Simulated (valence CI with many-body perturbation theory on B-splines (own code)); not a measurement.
From CI to CI+MBPT in Th LXXXIV

Computed by relativistic CI+MBPT: five valence electrons over a frozen Dirac-Fock core [He], a basis of 9 s, 9 p, 8 d, 6 f, 3 g, 1 h functions for each j, with the one-electron correlation potential Σ1, the two-electron term Σ2, the three-electron term Σ3, Breit, model QED; selected CI, second order for the rest (own B-spline code, finite nucleus).

No measured spectrum was set against this ion. As an estimate, large intervals hold to a few tenths of a per cent, small ones and those within an open d or f shell to about a per cent. Among the levels kept, up to 1300 cm⁻¹ of a level comes from second order outside the variational space, and about a tenth of that is noise between levels of different J, which matters for small intervals.

Each rung adds one term. CI alone is the Dirac-Coulomb CI over the frozen core; QED comes last and gives the full result, which names the levels. Energies are above (2s^2 2p1/2^2 2p3/2) J=3/2 on the same rung, in × 10³ cm⁻¹.

Levels are named by their leading jj configuration (3d3/2^4 stands for four electrons in 3d with j = 3/2), which in mixed levels can hold well under half, so a name can repeat and another be missing. Letters in brackets count levels of one name in rising energy.

```tsv
Level	CI alone	+ Σ1	+ Σ2	+ Σ3	+ Breit	Full
(2s^2 2p1/2 2p3/2^2) J=3/2	28868	28871	28871	28871	28510	28530
(2s^2 2p1/2 2p3/2^2) J=5/2	29192	29195	29196	29195	28683	28703
(2s^2 2p1/2 2p3/2^2) J=1/2	29602	29605	29607	29605	29288	29307
(2s 2p1/2^2 2p3/2^2) J=5/2	32852	32851	32848	32846	32677	32402
(2s 2p1/2^2 2p3/2^2) J=1/2	33834	33833	33830	33828	33820	33544
(2s 2p1/2^2 2p3/2^2) J=3/2	33941	33940	33935	33932	33830	33554
(2s^2 2p3/2^3) J=3/2	58602	58609	58610	58608	57903	57940
(2s 2p1/2 2p3/2^3) J=3/2 [a]	61949	61951	61950	61948	61515	61259
(2s 2p1/2 2p3/2^3) J=5/2	62467	62470	62468	62465	61867	61610
(2s 2p1/2 2p3/2^3) J=1/2	63069	63072	63069	63065	62639	62382
(2s 2p1/2 2p3/2^3) J=3/2 [b]	63187	63189	63186	63183	62673	62416
(2p1/2^2 2p3/2^3) J=3/2	67422	67421	67413	67409	67237	66688
(2s 2p3/2^4) J=1/2	92152	92158	92157	92154	91401	91163
(2p1/2 2p3/2^4) J=1/2	96634	96636	96631	96627	96094	95560
(2s^2 2p1/2^2 3s) J=1/2	104479	104481	104483	104481	104371	104413
(2s^2 2p1/2^2 3p1/2) J=1/2	105657	105658	105660	105658	105636	105592
(2s^2 2p1/2^2 3p3/2) J=3/2	114311	114313	114313	114312	114177	114140
(2s^2 2p1/2^2 3d3/2) J=3/2	115238	115240	115241	115239	115102	115051
(2s^2 2p1/2^2 3d5/2) J=5/2	117398	117401	117402	117400	117211	117164
```

(1) How does the ionisation energy move along the ladder, and which term matters most?

Results:

(1) CI alone 25390, + Σ1 25390, + Σ2 25391, + Σ3 25390, + Breit 25366, + QED 25360 eV. The largest step is Breit, -24 eV. NIST lists 25360 ± 190 eV (theoretical).

Cost: the run behind this took 2.7 min of wall time on one thread of Arm Neoverse V1. The host was shared, so the time is rough.
